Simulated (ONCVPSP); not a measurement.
# Pseudopotential generation for Cl (Z = 17): ONCV, BLYP, scalar-relativistic.

* Element: Cl (Z = 17)
* Generator: ONCVPSP 4.0.1
* Type: optimised norm-conserving Vanderbilt (ONCV)
* Functional: BLYP
* Relativity: scalar-relativistic
* Frozen core: [Ne]
* Valence charge: 7
* Reference configuration: 3s2 3p5
* Partial waves: 3s: rc 1.00 bohr, ncon 4, nbas 8, qcut 5.4 1/bohr, 2 projectors, debl 0.3 Ha; 3p: rc 1.00 bohr, ncon 4, nbas 8, qcut 9.6 1/bohr, 3 projectors, debl 3.6 Ha; d scattering state at 0.44 Ha: rc 0.85 bohr, ncon 3, nbas 7, qcut 10 1/bohr, 3 projectors, debl 2.4 Ha
* Local potential: polynomial inside 0.55 bohr (lpopt 3, dvloc0 3 Ha)
* Core correction: Teter function, fcfact 4.75, rcfact 1.5

All-electron outer shells of the reference configuration (BLYP, scalar-relativistic, ld1.x):

```
shell  level (eV)  outermost node (bohr)  outermost maximum (bohr)
   2s     -252.59                   0.12                      0.36
   2p     -191.73                      –                      0.30
   3s      -20.54                   0.55                      1.27
   3p       -8.46                   0.53                      1.43
```

Question: Is a potential produced?

Answer: No. ONCVPSP 4.0.1 stopped with "optimize: ERROR ps0norm > uunorm, code will stop": the continuity conditions at rc already need more norm inside rc than the all-electron wave has, so norm conservation cannot be met. It happened in the s channel.

The ONCVPSP run behind this lasted 0.3 s of wall time on one thread (processor not recorded).
